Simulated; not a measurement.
Start from `N[SiH](Cl)N[SiH3]` and change one atom or group to get `BC[SiH](N)Cl`.

PBE0-D4/def2-TZVP geometries, multiplicity 1. Each molecule was computed in one conformer, which needn't be the lowest.

```csv
property,`N[SiH](Cl)N[SiH3]`
LUMO energy (PBE0/def2-TZVPP) / eV,0.39
size of the dipole moment (ωB97M-V/def2-TZVPP) / D,2.59
HOMO energy (PBE/def2-TZVPP) / eV,-6.39
LUMO energy (ωB97M-V/def2-TZVPP) / eV,1.92
HOMO–LUMO gap (PBE0/def2-TZVPP) / eV,8.14
HOMO energy (PBE0/def2-TZVPP) / eV,-7.75
```

Question: What does the change do to each property? (An estimate is asked.)

Answer: The calculation gave: 
| property | `BC[SiH](N)Cl` | shift |
| --- | --- | --- |
| LUMO energy (PBE0/def2-TZVPP) / eV | -1.29 | -1.68 |
| size of the dipole moment (ωB97M-V/def2-TZVPP) / D | 2.65 | 0.06 |
| HOMO energy (PBE/def2-TZVPP) / eV | -6.59 | -0.20 |
| LUMO energy (ωB97M-V/def2-TZVPP) / eV | 0.64 | -1.28 |
| HOMO–LUMO gap (PBE0/def2-TZVPP) / eV | 6.73 | -1.41 |
| HOMO energy (PBE0/def2-TZVPP) / eV | -8.01 | -0.26 |

With PBE0 the HOMO falls by 0.26 eV and the LUMO falls by 1.68 eV, so the gap narrows by about 1.42 eV. PBE moves the HOMO by -0.20 eV and ωB97M-V by -0.32 eV. Dipoles are sizes alone; their direction can turn.

Positive LUMOs are unbound, so they and the gaps depend on the basis.

Wall-clock times of runs on species here (12 atoms): PBE0-D4/def2-TZVPP single point (2 runs), 3.2 to 4 s each; wB97M-V/def2-TZVPP single point (2 runs), 12 to 13 s each; PBE0-D4/def2-TZVP relaxation (2 runs), 72 to 90 s each. They ran on 4 threads of AMD EPYC 7R43 or Arm Neoverse V2. The hosts were shared, so the times are rough. The program was a development build.
